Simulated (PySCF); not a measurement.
PySCF input (TPSSh/def2-TZVPD):

```python
from pyscf import gto, scf, dft

mol = gto.M(
    atom='''
    Te   -0.02177081    0.04093935   -1.34056266
    Te    0.01279236   -0.01002261    1.31143438
    H     0.46687945   -1.60767013    1.51467034
    ''',
    basis='def2-tzvpd',
    ecp='def2-tzvp',
    charge=0,
    spin=1,
    verbose=4,
)

mf = dft.UKS(mol, xc='tpssh').density_fit(auxbasis='def2-universal-jkfit')
mf.grids.level = 3
mf.conv_tol = 1e-9
mf.max_cycle = 100
mf.max_memory = 1500
mf.kernel()
if not mf.converged:
    mf = mf.newton()
    mf.kernel(mf.make_rdm1())
for _ in range(2):
    mo, _, stable, _ = mf.stability(return_status=True)
    if stable:
        break
    mf.kernel(mf.make_rdm1(mo, mf.mo_occ))
mf.analyze()
```

Output:

```
ECP def2-tzvp not found for  H
PySCF version 2.14.0

[INPUT] verbose = 4
[INPUT] num. atoms = 3
[INPUT] num. electrons = 49
[INPUT] charge = 0
[INPUT] spin (= nelec alpha-beta = 2S) = 1
[INPUT] symmetry False subgroup None
[INPUT] Mole.unit = angstrom
[INPUT] Symbol           X                Y                Z      unit          X                Y                Z       unit  Magmom
[INPUT]  1 Te    -0.021770810000   0.040939350000  -1.340562660000 AA   -0.041140868410   0.077364159218  -2.533296280218 Bohr   0.0
[INPUT]  2 Te     0.012792360000  -0.010022610000   1.311434380000 AA    0.024174056887  -0.018939987953   2.478251808539 Bohr   0.0
[INPUT]  3 H      0.466879450000  -1.607670130000   1.514670340000 AA    0.882274293688  -3.038056244344   2.862312111602 Bohr   0.0

nuclear repulsion = 126.303888525075
number of shells = 43
number of NR pGTOs = 213
number of NR cGTOs = 127
basis = def2-tzvpd
ecp = def2-tzvp

******** <class 'pyscf.df.df_jk.DFUKS'> ********
method = DFUKS
initial guess = minao
damping factor = 0
level_shift factor = 0
DIIS = <class 'pyscf.scf.diis.CDIIS'>
diis_start_cycle = 1
diis_space = 8
diis_damp = 0
SCF conv_tol = 1e-09
SCF conv_tol_grad = None
SCF max_cycles = 100
direct_scf = False
number electrons alpha = 25  beta = 24
XC library pyscf.dft.libxc version 7.1.2
    S. Lehtola, C. Steigemann, M. J. T. Oliveira, and M. A. L. Marques,  SoftwareX 7, 1–5 (2018)
XC functionals = tpssh
    V. N. Staroverov, G. E. Scuseria, J. Tao, and J. P. Perdew,  J. Chem. Phys. 119, 12129 (2003)
radial grids:
    Treutler-Ahlrichs [JCP 102, 346 (1995); DOI:10.1063/1.469408] (M4) radial grids

becke partition: Becke, JCP 88, 2547 (1988); DOI:10.1063/1.454033
pruning grids: <function nwchem_prune>
grids dens level: 3
symmetrized grids: False
atomic radii adjust function: <function treutler_atomic_radii_adjust>
small_rho_cutoff = 0
Set gradient conv threshold to 3.16228e-05
tot grids = 53728
******** <class 'pyscf.df.df.DF'> ********
auxbasis = def2-universal-jkfit
init E= -452.874279413853
  alpha nocc = 25  HOMO = -1.15137445499609  LUMO = -1.08123273753278
  beta  nocc = 24  HOMO = -1.1724708128381  LUMO = -1.15137445499609

WARN: HOMO -1.15137445499609 >= LUMO -1.15137445499609

cycle= 1 E= -533.699618750011  delta_E= -80.8  |g|=    3  |ddm|= 28.3
[...]
  beta  nocc = 24  HOMO = -0.212927135483542  LUMO = -0.155559266962435
  HOMO = -0.212927135484  LUMO = -0.155559266962  gap/eV = 1.56106
Extra cycle  E= -536.498197503632  delta_E= 3.98e-10  |g|= 2.85e-05  |ddm|= 5.85e-05
converged SCF energy = -536.498197503632  <S^2> = 0.75372453  2S+1 = 2.0037211
uhf_internal: lowest eigs of H = [0.04859766 0.16373446 0.16667499]
<class 'pyscf.df.df_jk.DFUKS'> wavefunction is stable in the internal stability analysis
**** SCF Summaries ****
Total Energy =                        -536.498197503631786
Nuclear Repulsion Energy =             126.303888525074811
One-electron Energy =                -1186.744586327120714
Two-electron Energy =                  523.942500298414075
Two-electron Coulomb Energy =          565.653450135554408
DFT Exchange-Correlation Energy =      -41.710949837140305
HOMO-LUMO gap [eV] =                     1.561059215472443
**** MO energy ****
                             alpha | beta                alpha | beta
MO #1   energy= -6.21696190682161  | -6.2161114775448   occ= 1 | 1
MO #2   energy= -6.18926610644879  | -6.18715254145821  occ= 1 | 1
MO #3   energy= -4.36295029474166  | -4.36268534712298  occ= 1 | 1
MO #4   energy= -4.35983219305579  | -4.35960040558448  occ= 1 | 1
MO #5   energy= -4.35565835812023  | -4.35366448234191  occ= 1 | 1
MO #6   energy= -4.33670849195817  | -4.33598480941264  occ= 1 | 1
MO #7   energy= -4.33508355310877  | -4.33026962114882  occ= 1 | 1
MO #8   energy= -4.32320936050026  | -4.3225327163429   occ= 1 | 1
MO #9   energy= -1.58464936282828  | -1.58445236407432  occ= 1 | 1
MO #10  energy= -1.58355184429225  | -1.58327949584835  occ= 1 | 1
MO #11  energy= -1.57939142862007  | -1.57761611949665  occ= 1 | 1
MO #12  energy= -1.57669033833702  | -1.57495233059333  occ= 1 | 1
MO #13  energy= -1.57653212235777  | -1.57435817401155  occ= 1 | 1
MO #14  energy= -1.55932017417337  | -1.55558326211258  occ= 1 | 1
MO #15  energy= -1.55918722660016  | -1.55479119457561  occ= 1 | 1
MO #16  energy= -1.54912024691162  | -1.54850961657925  occ= 1 | 1
MO #17  energy= -1.54768477220593  | -1.54333617834505  occ= 1 | 1
MO #18  energy= -1.54479969835311  | -1.54215854116726  occ= 1 | 1
MO #19  energy= -0.661670842197021 | -0.652612417353993 occ= 1 | 1
MO #20  energy= -0.566199865216965 | -0.54642310470832  occ= 1 | 1
MO #21  energy= -0.371224097087774 | -0.368900496086757 occ= 1 | 1
MO #22  energy= -0.306980999411579 | -0.301231342734466 occ= 1 | 1
MO #23  energy= -0.282317735107258 | -0.255010556807005 occ= 1 | 1
MO #24  energy= -0.220720901267354 | -0.212927135483542 occ= 1 | 1
MO #25  energy= -0.215362749735989 | -0.155559266962435 occ= 1 | 0
MO #26  energy= -0.0884849934429353 | -0.0813547955354323 occ= 0 | 0
MO #27  energy= -0.0421109820580421 | -0.040060637815345 occ= 0 | 0
MO #28  energy= 0.0112422142066161 | 0.0161186046140249 occ= 0 | 0
MO #29  energy= 0.0168896298844487 | 0.0189952134844913 occ= 0 | 0
MO #30  energy= 0.0193160926070637 | 0.0206708350434431 occ= 0 | 0
MO #31  energy= 0.0200977135791124 | 0.0236219416946385 occ= 0 | 0
MO #32  energy= 0.0294825091608724 | 0.0325580475188989 occ= 0 | 0
MO #33  energy= 0.0395208739434737 | 0.0408689276412586 occ= 0 | 0
MO #34  energy= 0.0397259554072004 | 0.0448208207580217 occ= 0 | 0
MO #35  energy= 0.0488726967416753 | 0.0545743388153497 occ= 0 | 0
MO #36  energy= 0.069758073744091  | 0.0723708732524093 occ= 0 | 0
MO #37  energy= 0.0773477006173833 | 0.0869553631632547 occ= 0 | 0
MO #38  energy= 0.0862359225160656 | 0.0890662271079977 occ= 0 | 0
MO #39  energy= 0.0988717214206245 | 0.108739165501394  occ= 0 | 0
MO #40  energy= 0.108941503893669  | 0.117450305737042  occ= 0 | 0
MO #41  energy= 0.125851471936496  | 0.12842530935919   occ= 0 | 0
MO #42  energy= 0.135907539236101  | 0.139003975853165  occ= 0 | 0
MO #43  energy= 0.151530311839167  | 0.152900372677199  occ= 0 | 0
MO #44  energy= 0.152960014278766  | 0.155071547057564  occ= 0 | 0
MO #45  energy= 0.155966390013456  | 0.163510410369036  occ= 0 | 0
MO #46  energy= 0.177547460476172  | 0.178805251563697  occ= 0 | 0
MO #47  energy= 0.204889491831979  | 0.211170566844356  occ= 0 | 0
MO #48  energy= 0.220019963725859  | 0.221112143681063  occ= 0 | 0
MO #49  energy= 0.22597577287117   | 0.230091579589239  occ= 0 | 0
MO #50  energy= 0.248317242178249  | 0.25042394702781   occ= 0 | 0
MO #51  energy= 0.250583424713955  | 0.255218091178825  occ= 0 | 0
MO #52  energy= 0.266799542320898  | 0.276377893410499  occ= 0 | 0
MO #53  energy= 0.272120636376163  | 0.283256724373634  occ= 0 | 0
MO #54  energy= 0.2880539030665    | 0.291573011308987  occ= 0 | 0
MO #55  energy= 0.299292911020478  | 0.307241387193696  occ= 0 | 0
MO #56  energy= 0.303916184184524  | 0.308985183789244  occ= 0 | 0
MO #57  energy= 0.328223752290547  | 0.339636939679568  occ= 0 | 0
MO #58  energy= 0.339961352115839  | 0.350700125259185  occ= 0 | 0
MO #59  energy= 0.346203044269952  | 0.357768690269103  occ= 0 | 0
MO #60  energy= 0.352367595877571  | 0.361362045535013  occ= 0 | 0
MO #61  energy= 0.394659126237737  | 0.399928520496294  occ= 0 | 0
MO #62  energy= 0.412379518916753  | 0.426372790121383  occ= 0 | 0
MO #63  energy= 0.423249469535343  | 0.430263428157309  occ= 0 | 0
MO #64  energy= 0.431728130809217  | 0.441809293437271  occ= 0 | 0
MO #65  energy= 0.504242857218552  | 0.507137089616829  occ= 0 | 0
MO #66  energy= 0.60144152705376   | 0.605436324050737  occ= 0 | 0
MO #67  energy= 0.689914112285654  | 0.694957979450789  occ= 0 | 0
MO #68  energy= 0.701914432535525  | 0.716647353233177  occ= 0 | 0
MO #69  energy= 0.718858261096412  | 0.723150531043477  occ= 0 | 0
MO #70  energy= 0.720131727191507  | 0.729989874041513  occ= 0 | 0
MO #71  energy= 0.760961136486852  | 0.765176827066315  occ= 0 | 0
MO #72  energy= 0.778575370231337  | 0.794792718283538  occ= 0 | 0
MO #73  energy= 0.795275006437826  | 0.805737268009878  occ= 0 | 0
MO #74  energy= 0.801494531063714  | 0.823805773554419  occ= 0 | 0
MO #75  energy= 0.801553518349437  | 0.82419260930295   occ= 0 | 0
MO #76  energy= 0.854467778337085  | 0.864572504792372  occ= 0 | 0
MO #77  energy= 0.856216345840122  | 0.868305274225507  occ= 0 | 0
MO #78  energy= 0.89589238121821   | 0.902671428254272  occ= 0 | 0
MO #79  energy= 0.973144647693502  | 0.98564531930697   occ= 0 | 0
MO #80  energy= 1.00748060802445   | 1.01011634359581   occ= 0 | 0
MO #81  energy= 1.0123563354115    | 1.02548435440619   occ= 0 | 0
MO #82  energy= 1.05849548409796   | 1.06355172954226   occ= 0 | 0
MO #83  energy= 1.08510945336978   | 1.08802671023058   occ= 0 | 0
MO #84  energy= 1.1109707671115    | 1.11361249199845   occ= 0 | 0
MO #85  energy= 1.13270116270992   | 1.14764222038225   occ= 0 | 0
MO #86  energy= 1.18438570034314   | 1.18731560084542   occ= 0 | 0
MO #87  energy= 1.38022830537577   | 1.38558433593768   occ= 0 | 0
MO #88  energy= 1.40268781851202   | 1.41207895279141   occ= 0 | 0
MO #89  energy= 1.40987785859354   | 1.41855138594345   occ= 0 | 0
MO #90  energy= 1.44398707810519   | 1.45662135870755   occ= 0 | 0
MO #91  energy= 1.4459025009349    | 1.460181891427     occ= 0 | 0
MO #92  energy= 1.45281312169203   | 1.46109661227699   occ= 0 | 0
MO #93  energy= 1.45962789700364   | 1.46323899221944   occ= 0 | 0
MO #94  energy= 1.4739327335938    | 1.48742312192608   occ= 0 | 0
MO #95  energy= 1.48438734940955   | 1.48809086585211   occ= 0 | 0
MO #96  energy= 1.56259160799324   | 1.5685750039469    occ= 0 | 0
MO #97  energy= 1.59215705071086   | 1.59665462208454   occ= 0 | 0
MO #98  energy= 1.71401095441185   | 1.7156199286481    occ= 0 | 0
MO #99  energy= 1.77495884211974   | 1.77590275687226   occ= 0 | 0
MO #100 energy= 2.2258880688911    | 2.22757337100322   occ= 0 | 0
MO #101 energy= 2.76734787490227   | 2.77015799044576   occ= 0 | 0
MO #102 energy= 2.77511562236138   | 2.7765313502229    occ= 0 | 0
MO #103 energy= 2.77723231112221   | 2.77927268505053   occ= 0 | 0
MO #104 energy= 2.79427728305361   | 2.79703279113311   occ= 0 | 0
[...]
```

It need not be the lowest isomer of its formula.
